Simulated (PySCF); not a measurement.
H$_{4}$Cl$_{2}$Ga$_{2}$, singlet, geometry from GFN2-xTB (such geometries of metal compounds can be far from the true shape); BP86/STO-3G (PySCF).

PySCF was given this input:
```python
from pyscf import gto, scf, dft

mol = gto.Mole()
mol.atom = '''
    Ga    1.62823657   -0.00036329   -0.00619101
    Ga   -1.62823657    0.00036329    0.00619101
    Cl    0.00032830    1.60113949   -0.00761274
    H     2.36593194    0.00596088    1.35574437
    H     2.35555095   -0.00701433   -1.37369677
    Cl   -0.00032830   -1.60113949    0.00761274
    H    -2.35555095    0.00701433    1.37369677
    H    -2.36593194   -0.00596088   -1.35574437
'''
mol.basis = 'sto-3g'
mol.verbose = 4
mol.build()

mf = dft.RKS(mol)
mf.xc = 'bp86'
mf.kernel()
```

**Question.** Predict the main parts of the log of this PySCF run.

**Answer.** 
```
PySCF version 2.14.0

[INPUT] verbose = 4
[INPUT] num. atoms = 8
[INPUT] num. electrons = 100
[INPUT] charge = 0
[INPUT] spin (= nelec alpha-beta = 2S) = 0
[INPUT] symmetry False subgroup None
[INPUT] Mole.unit = angstrom
[INPUT] Symbol           X                Y                Z      unit          X                Y                Z       unit  Magmom
[...]
nuclear repulsion = 773.893596473094
number of shells = 30
number of NR pGTOs = 174
number of NR cGTOs = 58
basis = sto-3g
ecp = {}

******** <class 'pyscf.dft.rks.RKS'> ********
method = RKS
initial guess = minao
damping factor = 0
level_shift factor = 0
DIIS = <class 'pyscf.scf.diis.CDIIS'>
diis_start_cycle = 1
diis_space = 8
diis_damp = 0
SCF conv_tol = 1e-09
SCF conv_tol_grad = None
SCF max_cycles = 50
direct_scf = True
direct_scf_tol = 1e-13
XC library pyscf.dft.libxc version 7.1.2
    S. Lehtola, C. Steigemann, M. J. T. Oliveira, and M. A. L. Marques,  SoftwareX 7, 1–5 (2018)
XC functionals = bp86
    A. D. Becke,  Phys. Rev. A 38, 3098 (1988)
    J. P. Perdew,  Phys. Rev. B 33, 8822 (1986)
    J. P. Perdew,  Phys. Rev. B 34, 7406–7406 (1986)
radial grids:
    Treutler-Ahlrichs [JCP 102, 346 (1995); DOI:10.1063/1.469408] (M4) radial grids

becke partition: Becke, JCP 88, 2547 (1988); DOI:10.1063/1.454033
pruning grids: <function nwchem_prune>
grids dens level: 3
symmetrized grids: False
atomic radii adjust function: <function treutler_atomic_radii_adjust>
small_rho_cutoff = 0
Set gradient conv threshold to 3.16228e-05
Initial guess from minao.
tot grids = 118800
init E= -4713.15304462708
[...]
cycle= 1 E= -4717.53525589167  delta_E= -4.38  |g|= 0.558  |ddm|= 3.31
[...]
cycle= 2 E= -4680.84695278382  delta_E= 36.7  |g|= 9.48  |ddm|=   14
[...]
cycle= 3 E= -4705.43724440403  delta_E= -24.6  |g|=  6.3  |ddm|= 8.94
[...]
cycle= 4 E= -4705.99861143701  delta_E= -0.561  |g|= 6.21  |ddm|= 4.19
[...]
cycle= 5 E= -4705.80136366966  delta_E= 0.197  |g|= 6.22  |ddm|= 0.177
[...]
cycle= 6 E= -4705.77231985846  delta_E= 0.029  |g|= 6.22  |ddm|= 0.0208
[...]
cycle= 7 E= -4705.41247156739  delta_E= 0.36  |g|= 6.29  |ddm|= 0.561
[...]
cycle= 8 E= -4705.37554725974  delta_E= 0.0369  |g|= 6.29  |ddm|= 0.458

WARN: HOMO 0.107683467647255 == LUMO 0.108199967135005

cycle= 9 E= -4708.20463867521  delta_E= -2.83  |g|= 5.99  |ddm|=  3.5
[...]
cycle= 10 E= -4705.90391934095  delta_E=  2.3  |g|= 2.43  |ddm|=   11
[...]
cycle= 11 E= -4715.77683478215  delta_E= -9.87  |g|= 1.61  |ddm|= 11.4

WARN: HOMO 0.161151065730638 == LUMO 0.161944484254722

cycle= 12 E= -4705.9786069266  delta_E=  9.8  |g|= 5.73  |ddm|= 7.95
[...]
cycle= 13 E= -4698.92543108943  delta_E= 7.05  |g|= 7.78  |ddm|= 4.43
[...]
cycle= 14 E= -4690.26567511616  delta_E= 8.66  |g|= 9.54  |ddm|= 5.02

WARN: HOMO 0.368488382333248 == LUMO 0.369448244752836

cycle= 15 E= -4689.62420204155  delta_E= 0.641  |g|= 9.56  |ddm|= 0.793
[...]
cycle= 16 E= -4688.8281696616  delta_E= 0.796  |g|=  9.6  |ddm|= 2.81
[...]
cycle= 17 E= -4689.55704984696  delta_E= -0.729  |g|= 9.58  |ddm|= 1.83
[...]
cycle= 18 E= -4692.57649177308  delta_E= -3.02  |g|= 9.23  |ddm|= 1.26
[...]
cycle= 19 E= -4715.87384951224  delta_E= -23.3  |g|= 1.85  |ddm|= 10.7
[...]
cycle= 20 E= -4715.59559969877  delta_E= 0.278  |g|= 1.71  |ddm|= 8.62
[...]
cycle= 21 E= -4708.88516835575  delta_E= 6.71  |g|= 5.41  |ddm|=  7.2
[...]
cycle= 22 E= -4716.59396325368  delta_E= -7.71  |g|= 1.97  |ddm|= 6.67
[...]
cycle= 23 E= -4716.53870676469  delta_E= 0.0553  |g|= 2.21  |ddm|= 3.24
[...]
cycle= 24 E= -4716.72827142682  delta_E= -0.19  |g|= 2.01  |ddm|=  1.7
[...]
cycle= 25 E= -4716.98969204994  delta_E= -0.261  |g|= 1.77  |ddm|= 1.68

WARN: HOMO 0.0407797882648227 == LUMO 0.0407890743281065

cycle= 26 E= -4714.82471694299  delta_E= 2.16  |g|= 3.91  |ddm|= 3.94

WARN: HOMO 0.0403311382060649 == LUMO 0.0407650236843414

cycle= 27 E= -4709.78136169684  delta_E= 5.04  |g|=  6.2  |ddm|=  4.2

WARN: HOMO 0.0319228365192948 == LUMO 0.0321971772522868

cycle= 28 E= -4715.50870734485  delta_E= -5.73  |g|= 2.18  |ddm|= 7.13
[...]
cycle= 29 E= -4708.2749280478  delta_E= 7.23  |g|= 3.73  |ddm|= 6.87
[...]
cycle= 30 E= -4717.18029925543  delta_E= -8.91  |g|= 0.903  |ddm|= 7.16
[...]
cycle= 31 E= -4696.13078167114  delta_E=   21  |g|= 9.14  |ddm|= 9.17
[...]
cycle= 32 E= -4692.10793411196  delta_E= 4.02  |g|= 8.49  |ddm|= 1.84
[...]
cycle= 33 E= -4689.41667640599  delta_E= 2.69  |g|=  7.9  |ddm|= 1.03
[...]
cycle= 34 E= -4689.34164532802  delta_E= 0.075  |g|= 7.81  |ddm|= 0.127
[...]
cycle= 35 E= -4706.28831540567  delta_E= -16.9  |g|= 5.32  |ddm|= 6.16
[...]
cycle= 36 E= -4709.23619473493  delta_E= -2.95  |g|= 4.78  |ddm|= 1.87
[...]
cycle= 37 E= -4686.76635170562  delta_E= 22.5  |g|= 8.84  |ddm|= 7.12
[...]
cycle= 38 E= -4668.91126245751  delta_E= 17.9  |g|= 4.12  |ddm|= 7.84
[...]
cycle= 39 E= -4707.14295830821  delta_E= -38.2  |g|= 1.97  |ddm|= 13.7
[...]
cycle= 40 E= -4694.76962471855  delta_E= 12.4  |g|= 2.37  |ddm|= 15.4
[...]
cycle= 41 E= -4679.50583887534  delta_E= 15.3  |g|= 8.03  |ddm|= 10.6
[...]
cycle= 42 E= -4680.7169887096  delta_E= -1.21  |g|= 8.24  |ddm|= 0.477
[...]
cycle= 43 E= -4701.22245266468  delta_E= -20.5  |g|= 6.14  |ddm|= 7.02
[...]
cycle= 44 E= -4717.29956080413  delta_E= -16.1  |g|= 0.81  |ddm|= 7.35
[...]
cycle= 45 E= -4674.20703674848  delta_E= 43.1  |g|= 8.87  |ddm|= 10.9
[...]
cycle= 46 E= -4673.73309420944  delta_E= 0.474  |g|= 8.56  |ddm|= 0.282
[...]
cycle= 47 E= -4692.72359233744  delta_E=  -19  |g|= 9.15  |ddm|= 5.94
[...]
cycle= 48 E= -4668.65133014349  delta_E= 24.1  |g|= 8.92  |ddm|= 9.61
[...]
cycle= 49 E= -4668.66293432612  delta_E= -0.0116  |g|= 4.77  |ddm|= 12.9
[...]
cycle= 50 E= -4715.17006763444  delta_E= -46.5  |g|=  1.8  |ddm|= 11.6
SCF not converged.
SCF energy = -4715.17006763444
```

The run did not converge; its last values are not results.
